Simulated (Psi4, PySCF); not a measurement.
Input for PySCF:
```python
from pyscf import gto, scf, dft

mol = gto.M(
    atom='''
Al    1.64227648    0.01034477    0.00404485
Al   -1.64222018   -0.01035584   -0.01417910
Br   -0.01129434    1.79173184    0.00034362
H     2.30932075    0.01610151    1.38494013
H     2.31132164    0.01300120   -1.37615828
Br    0.01126808   -1.79172667    0.00438368
H    -2.32456560   -0.01310367    1.35922913
H    -2.29588952   -0.01603586   -1.40172127
''',
    basis='6-31g**',
    verbose=3,
)

mf = dft.RKS(mol)
mf.xc = 'b3lyp5'
mf.grids.atom_grid = (99, 590)
mf.grids.prune = None
mf.kernel()
```

Convert this to an input for Psi4.

Several could match; the one computed here: 
```
memory 2 GB

molecule {
0 1
  Al    1.64227648    0.01034477    0.00404485
  Al   -1.64222018   -0.01035584   -0.01417910
  Br   -0.01129434    1.79173184    0.00034362
  H     2.30932075    0.01610151    1.38494013
  H     2.31132164    0.01300120   -1.37615828
  Br    0.01126808   -1.79172667    0.00438368
  H    -2.32456560   -0.01310367    1.35922913
  H    -2.29588952   -0.01603586   -1.40172127
}

set basis 6-31g**
set scf_type pk
set puream true
set d_convergence 1e-8
set dft_radial_points 99
set dft_spherical_points 590

energy('b3lyp5')
print_variables()
```

Both were run: PySCF gave -5634.762654 Eh and Psi4 -5634.762652 Eh, 0.002 mEh apart.
